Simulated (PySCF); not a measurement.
Intended: Br3Sn (SMILES [Br][Sn]([Br])[Br]), doublet, at a GFN2-xTB geometry (such geometries of metal compounds can be far from the true shape) (the spin is typed, not shown lowest) (all electrons, no relativity), SCAN/STO-3G (PySCF).

The PySCF input:
```python
from pyscf import gto, scf, dft

mol = gto.M(
    atom='''
Sn   -0.305596    0.270789    0.557075
Br   -1.696788   -1.644657   -0.539141
Br    0.100948    2.020690   -1.334646
Br    2.032405   -0.762875    1.077965
''',
    basis='sto-3g',
    charge=0,
    verbose=4,
)

mf = dft.UKS(mol)
mf.xc = 'scan'
mf.kernel()
```

Output, abridged:

```
Traceback (most recent call last):
  File "input.py", line 3, in <module>
  File "site-packages/pyscf/gto/mole.py", line 119, in M
  File "site-packages/pyscf/gto/mole.py", line 2604, in build
  File "site-packages/pyscf/gto/mole.py", line 2392, in nelec
RuntimeError: Electron number 155 and spin 0 are not consistent
Note mol.spin = 2S = Nalpha - Nbeta, not 2S+1
```

Question: Diagnose this run.

Answer: spin was left out for an open shell. The program stops before any SCF cycle: `RuntimeError: Electron number 155 and spin 0 are not consistent`. Mend: spin=1.
```diff
     charge=0,
+    spin=1,
 )
```
The mended run converges to -13604.78649 Eh.
